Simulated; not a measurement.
Reactions of C2H5NOSi, SMILES `OC1=NC[SiH2]1`.

Gas-phase electronic energies from the program, PBE0-D4/def2-TZVP geometries. CCSD(T)/CBS adds triple-zeta CCSD(T) − MP2 to the extrapolated MP2 energy (def2 sets, frozen cores). This one scheme is used for every species, atoms too. Open shells (•) are unrestricted, without spin–orbit coupling. Spin–orbit coupling would lower the free atoms: a little for C, O, Si. Each species was taken in one conformer, which may not be the lowest.

| reaction | CCSD(T)/CBS(def2) (kJ/mol) |
| --- | --- |
| `OC1=NC[SiH2]1` → `CO[SiH2]C#N` | -176 |
| `OC1=NC[SiH2]1` + H₂ → `C1=NC[SiH2]1` + H₂O | -35 |
| `OC1=NC[SiH2]1` → `OC1N=C1[SiH3]` | ? |
| `OC1=NC[SiH2]1` → `C1=NCO[SiH2]1` | -131 |
| `OC1=NC[SiH2]1` → `NC1=C[SiH2]O1` | -108 |
| `OC1=NC[SiH2]1` → 2 C• + 5 H• + N• + O• + Si• | ? |
| `OC1=NC[SiH2]1` → `[SiH3]C1=NCO1` | ? |
| `OC1=NC[SiH2]1` → `O[SiH2]C1=NC1` | -44 |
| `OC1=NC[SiH2]1` → `O=C/N=C\[SiH3]` | 18 |

(1) Fill in the missing values. (Estimate.)

Largest T1 diagnostic: 0.017, for `O=C/N=C\[SiH3]`.

Answers

(1) Computed: `OC1=NC[SiH2]1` → `OC1N=C1[SiH3]`: +105.8 kJ/mol; `OC1=NC[SiH2]1` → 2 C• + 5 H• + N• + O• + Si•: +3814.9 kJ/mol; `OC1=NC[SiH2]1` → `[SiH3]C1=NCO1`: +78.4 kJ/mol.

Wall times of runs on species here (2 to 10 atoms): PBE0-D4/def2-TZVP relaxation (11 runs), 0.15 to 45 s each; PBE0-D4/def2-TZVP vibrational analysis (7 runs), 0.15 s to 3.2 min each. They ran on 2 to 4 threads of various AMD EPYC and Arm Neoverse processors (where recorded). Some hosts were shared, so the times are rough. The program was a development build.
